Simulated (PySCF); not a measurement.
Dipole moment and polarisability of AlMe2(amdiPr)

Species: AlMe2(amdiPr), C10H23AlN2.
Geometry (PBE0-D3(BJ)/def2-SVP, Å), atoms numbered from 1 in this order:
```xyz
36
C10H23AlN2 angstrom
Al     1.2253   -0.0608    1.0164
C      0.9884   -0.1664    2.9679
H     -0.0748   -0.1278    3.2584
H      1.5009    0.6605    3.4897
H      1.4065   -1.1008    3.3816
C      3.0314    0.0120    0.2365
H      3.0044    0.1014   -0.8625
H      3.6214   -0.8899    0.4760
H      3.6095    0.8710    0.6198
N     -0.1003    1.0344    0.0948
C     -0.4675    2.3976   -0.1952
C      0.3371    2.9421   -1.3745
C     -0.2655    3.2454    1.0540
C     -0.6749   -0.0551   -0.4083
C     -1.8827    0.0064   -1.2952
N     -0.0469   -1.1520    0.0067
C     -0.3557   -2.5381   -0.2719
C     -1.7231   -2.9720    0.2546
C     -0.1305   -2.9231   -1.7338
H     -1.5406    2.4441   -0.4602
H      0.0614    3.9837   -1.6020
H      1.4136    2.9089   -1.1441
H      0.1734    2.3382   -2.2803
H      0.7953    3.2379    1.3539
H     -0.8541    2.8480    1.8937
H     -0.5605    4.2908    0.8784
H     -2.1222   -0.9642   -1.7376
H     -1.7263    0.7334   -2.1045
H     -2.7515    0.3462   -0.7102
H      0.3896   -3.1059    0.3106
H     -1.8304   -2.6879    1.3118
H     -2.5525   -2.5147   -0.3059
H     -1.8372   -4.0643    0.1786
H     -0.2169   -4.0128   -1.8647
H     -0.8600   -2.4508   -2.4096
H      0.8749   -2.6155   -2.0571
```

Level: CAM-B3LYP/def2-SVPD (PySCF), static field, nuclei fixed, core orbitals frozen in the response. The polarisability tensor in these axes (au):

```
x   151.34   3.82   6.04
y     3.82 180.75   2.11
z     6.04   2.11 150.80
```

Question: Diagonalise the tensor; give its mean and Δα, where Δα² is half the sum of the squared differences of the eigenvalues.

Answer: Principal values 144.99, 156.38 and 181.51 au; mean 160.96 au = 23.85 Å³ = 26.54 × 10⁻⁴⁰ C²·m²/J; Δα = 32.37 au (20 % of the mean).

Question: What is the dipole moment, and where does it point?

Answer: (-3.07, -0.04, -2.29) D, 3.83 D in size, pointing from the negative to the positive side. Measured along this direction, the outermost atoms are H4, H9 and H8 at the negative end and H27 and H28 at the positive end.

Question: Estimate the molar refractivity from the static electronic polarisability.

Answer: Lorentz–Lorenz: R = (4π/3)N_A α = 2.5225 cm³/(mol·Å³) × 23.85 Å³ = 60.2 cm³/mol, in the limit of long wavelengths.

Question: What would n − 1 = 2πNα be for an ideal gas of these molecules at 350 K and 1 atm, electronic part alone?

Answer: N = p/kT = 2.0968 × 10¹⁹ cm⁻³, so n − 1 = 2π × N × 23.85 × 10⁻²⁴ cm³ = 3142 × 10⁻⁶ at long wavelengths.

Question: Form Σ f/ω² (atomic units) for the 15 lowest TDDFT singlets, given as eV and f, and set it beside the mean polarisability, which is this sum over all singlets: 5.51, 0.2279; 5.81, 0.0027; 6.40, 0.0271; 6.43, 0.0518; 6.66, 0.0026; 6.75, 0.0066; 6.78, 0.1067; 6.97, 0.0035; 7.10, 0.0026; 7.13, 0.0029; 7.18, 0.0178; 7.29, 0.0013; 7.47, 0.0024; 7.50, 0.0111; 7.52, 0.0010.

Answer: They add up to 9.50 au, 5.9 % of the 160.96 au; the largest single term is 5.55 au, from the state at 5.51 eV. Terms in order: 5.55, 0.06, 0.49, 0.93, 0.04, 0.11, 1.72, 0.05, 0.04, 0.04, 0.26, 0.02, 0.03, 0.15, 0.01 au. Higher excitations give the rest. The strengths listed sum to 0.468.

One conformer (not necessarily the lowest) at the PBE0-D3(BJ)/def2-SVP geometry, without solvent, vibrations or thermal averaging.

The TDDFT CAM-B3LYP/def2-SVPD run behind this (36 atoms in its input) took 6.3 min on 2 threads of Intel Xeon Platinum 8259CL, with a peak memory of 4 GiB. The host was shared, so the time is rough.
